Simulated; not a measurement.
The numbers below are computed, except where a source is named.
Problem. Rn31+, 55 electrons, occupied as [Kr] 4d10 4f9. Level of theory: Dirac Kohn-Sham, PBE, spin-unpolarised, spherical densities, point nucleus; open shells are shared between the two j in proportion to 2j + 1 (a radial shooting solver on a logarithmic mesh with Libxc functionals). Some entries of the table are withheld. Estimate them.

orbital     occ.  eigenvalue (hartree)  <r^2> (bohr^2)
1s1/2          2             -3656.387       0.0003148
2s1/2          2             -696.0651        0.004690
2p1/2          2             -671.0197        0.003276
2p3/2          4             -569.8416        0.004450
3s1/2          2                   (1)         0.03021
3p1/2          2             -187.4079         0.02732
3p3/2          4             -164.4024         0.03347
3d3/2          4             -146.2182         0.02533
3d5/2          6             -141.3966         0.02697
4s1/2          2             -73.59039          0.1361
4p1/2          2                   (2)          0.1359
4p3/2          4                   (3)          0.1607
4d3/2          4             -54.32702          0.1581
4d5/2          6             -53.11139          0.1656
4f5/2    3.85714             -42.78169          0.1501
4f7/2    5.14286             -42.45595          0.1532

Solution. 
(1) 3s1/2 eigenvalue (hartree): -198.6940
(2) 4p1/2 eigenvalue (hartree): -68.59603
(3) 4p3/2 eigenvalue (hartree): -62.36961

The calculation behind this needed 0.18 s of wall time on one thread (processor not recorded).
